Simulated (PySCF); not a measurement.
Al(H)2(F)(OH2) (AlFH₄O), SMILES O.[F][AlH2] (of its parts, which are bonded in the computed structure), neutral, multiplicity 1. Geometry optimised at PBE0-D3(BJ)/def2-TZVP.

The numbers are results of PySCF with PBE0-D3(BJ)/def2-TZVP, not measurements.

Harmonic wavenumbers (cm⁻¹): 141, 200, 383, 396, 498, 577, 643, 721, 756, 819, 1625, 1893, 1936, 3780, 3885. Rotational constants (GHz): 14.18, 7.191, 5.213; symmetry number 1.

### Question
Work out the zero-point energy and the ideal-gas rigid-rotor harmonic-oscillator thermochemistry at 298.15 K and 1 atm.

### Answer
ZPE = ½ Σ hcν = ½ × 18251 cm⁻¹ = 109.17 kJ/mol. H − E(el) = 126.10 kJ/mol. Entropy in J/(mol K): translation 161.00, rotation 100.07, vibration 38.53, total 299.60. G − E(el) = 36.77 kJ/mol. Cp = 84.45 J/(mol K). Modes under 150 cm⁻¹ make the vibrational entropy uncertain.
